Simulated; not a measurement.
Re (SMILES [Re]), sextet (core potentials on Re).

The program was given this input:
Input:
```yaml
crystal:
  periodic: [false, false, false]
  atoms:
    - {symbol: Re, position_ang: [0.00000000, 0.00000000, 0.00000000]}
basis:
  gaussian:
    orbitals: def2-SV_P_.json
hamiltonian:
  xc: r2scan
magnetization: {spin_polarized: true, initial_magnetization: 5}
```
The basis file holds def2-SV(P) in the JSON format of the Basis Set Exchange.

Problem. What is the computed total energy (R2SCAN/def2-SV(P))?

Solution. -78.210594 Ha

Problem. What number of basis functions does R2SCAN/def2-SV(P) give?

Solution. 25
